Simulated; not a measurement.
One start relaxed at several levels (unnamed code in def2-TZVP with def2 ECPs; the program runs unrestricted): Nb(O)Cl2, multiplicity 2.

```xyz
4

Nb     0.1103    -0.0333    -0.0184
O      1.5809    -0.7113    -0.4009
Cl    -0.7695    -0.3526     1.9245
Cl    -0.9217     1.0972    -1.5053
```
Charge 0, spin multiplicity 2.

Bonds are judged by distance (1.2 times the sum of covalent radii, 1.32 for bridging hydrogen, 1.5 where pieces are held stiffly; atoms across a flat four-ring of two O, N, S or halogen bridges, and doubly bridged s-block atoms, are not joined).

The multiplicity alone is fixed; the levels may sit in different spatial states.

```tsv
level	first stationary point	lowering from it (kcal/mol)	final structure	point group	Cl–Nb bonds (Å)	Nb–O bonds (Å)	lowest mode (cm⁻¹)	rough cost (core-s, shared machine)
PBE	minimum	0.0	same bonds, slightly pyramidal	Cs	2.301	1.702	40	200
r2SCAN	not proven a minimum (small imaginary modes left: 14i cm⁻¹)	0.0	same bonds, nearly trigonal planar	Cs	2.298	1.692	14i	300
B3LYP (VWN5)	minimum	0.0	same bonds, trigonal planar	C2v	2.313	1.693	29	300
PBE0	very flat minimum (lowest mode 9 cm⁻¹; its symmetry is not resolved)	0.0	same bonds, trigonal planar	C2v	(withheld)	(withheld)	9	300
```

Task: Estimate the withheld PBE0 entries.

Result: 
- PBE0, Cl–Nb bonds (Å): 2.295
- PBE0, Nb–O bonds (Å): 1.679

No other multiplicity that converged ends lower. Spin–orbit coupling is left out, which matters for heavy atoms.
PBE, r2SCAN, PBE0: At the end point <S²> = 0.76.
B3LYP (VWN5): At the end point <S²> = 0.75.
